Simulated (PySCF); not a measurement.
## AtS: a composite coupled-cluster calculation

State: ²Π, doublet, unpaired electrons π ↑. De refers to At + S. ROHF-based CCSD(T) in PySCF 2.14 with At cc-pVTZ-PP with ECP60, S cc-pV(T+d)Z and At cc-pVQZ-PP with ECP60, S cc-pV(Q+d)Z (frozen core orbitals: 14; scalar-relativistic core potentials). Correlation energies are extrapolated as n⁻³ (n = 3, 4), Hartree–Fock as (n+1)·exp(−9√n).

| Level | Re (Å) | ωe (cm⁻¹) | ωexe (cm⁻¹) | αe (cm⁻¹) | De (eV) |
| --- | --- | --- | --- | --- | --- |
| CCSD(T)/TZ | 2.4334 | 360.4 | 1.37 | 0.000468 | 1.937 |
| CCSD(T)/QZ | 2.4196 | 365.9 | 1.33 | 0.000463 | 2.103 |
| HF/CBS | 2.4344 | 369.7 | 0.859 | 0.000357 | 0.688 |
| MP2/CBS | 2.3947 | 371.6 | n/a | 0.000433 | 2.168 |
| CCSD/CBS | 2.4108 | 372.1 | 1.22 | 0.000446 | 1.992 |
| CCSD(T)/CBS | 2.4128 | 369.8 | 1.32 | 0.000461 | 2.203 |

Q: How much is left between CCSD(T)/QZ and the basis-set limit, and how much do the triples give at the limit?

A: CCSD(T)/CBS less CCSD(T)/QZ: -6.8 mÅ in Re, +3.9 cm⁻¹ in ωe and +0.100 eV in De. CCSD(T)/CBS less CCSD/CBS: +2.0 mÅ in Re, -2.3 cm⁻¹ in ωe and +0.211 eV in De.

The T1 diagnostic is 0.038, large enough to doubt a single reference. The state was picked by a PBE0 search and need not be the measured ground state. Spin–orbit coupling, excitations beyond (T) and corrections to the Born–Oppenheimer picture are left out, and spin–orbit coupling matters for open p, d or f shells this heavy.

The whole job (state search and all basis sets along the bond) took about 11 min on 4 threads of Arm Neoverse V2 (shared host), peak memory 11 GiB.
